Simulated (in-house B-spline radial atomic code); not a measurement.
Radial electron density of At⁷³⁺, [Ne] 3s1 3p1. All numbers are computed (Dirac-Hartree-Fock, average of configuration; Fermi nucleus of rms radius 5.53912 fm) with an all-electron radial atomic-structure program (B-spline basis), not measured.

Columns: r (bohr), 4πr²n(r) (electrons per bohr), bar.

```
0.000327    2.805 #
0.000386    3.629 #
0.000455     4.67 ##
0.000536    5.984 ##
0.000632    7.651 ##
0.000746    9.762 ###
0.000879    12.37 ####
 0.00104     15.7 #####
 0.00122    19.59 ######
 0.00144     24.5 ########
  0.0017    30.43 ##########
   0.002    37.34 ############
 0.00236    45.55 ###############
 0.00279    55.06 ##################
 0.00329    65.51 #####################
 0.00387    76.59 #########################
 0.00457    88.28 #############################
 0.00539    99.58 ################################
 0.00635    109.6 ####################################
 0.00749    117.5 ######################################
 0.00883    122.1 ########################################
  0.0104    122.9 ########################################
  0.0123    119.6 #######################################
  0.0145    113.5 #####################################
  0.0171    106.4 ###################################
  0.0201    101.4 #################################
  0.0237    101.2 #################################
   0.028    107.4 ###################################
   0.033    118.5 #######################################
  0.0389      130 ##########################################
  0.0459    135.1 ############################################
  0.0541    127.8 ##########################################
  0.0638    107.4 ###################################
  0.0752    79.08 ##########################
  0.0887    52.04 #################
   0.105    33.33 ###########
   0.123    24.59 ########
   0.145    19.87 ######
   0.171    14.89 #####
   0.202    8.835 ###
   0.238    3.881 #
   0.281    1.166 
   0.332   0.2264 
   0.391  0.02798 
   0.461 0.001943 
   0.544 6.892e-05
```

On this grid the curve has 2 maxima, near 0.0104, 0.0459 bohr.

The 3s1/2 radial function P(r) = rR(r), positive near the nucleus, with its small component Q(r) (sign convention: Q ≈ (P' + κP/r)/2c):

```tsv
r (bohr)	P	Q
0.000235	0.1669	-0.05218
0.000327	0.2158	-0.07089
0.000455	0.2772	-0.09392
0.000632	0.3532	-0.1222
0.000879	0.4469	-0.1574
0.00122	0.5586	-0.2001
0.0017	0.6896	-0.2519
0.00236	0.8314	-0.3118
0.00329	0.9738	-0.3791
0.00457	1.086	-0.4474
0.00635	1.125	-0.5075
0.00883	1.023	-0.5431
0.0123	0.6979	-0.5306
0.0171	0.09893	-0.4451
0.0237	-0.7169	-0.2748
0.033	-1.506	-0.03557
0.0459	-1.729	0.194
0.0638	-0.8568	0.2993
0.0887	1.015	0.2111
0.123	2.663	0.01091
0.171	2.7	-0.1141
0.238	1.379	-0.08758
0.332	0.3157	-0.02384
0.461	0.02655	-0.002201
```

Cost: the calculation behind this took 0.18 s of wall time on one thread (processor not recorded).
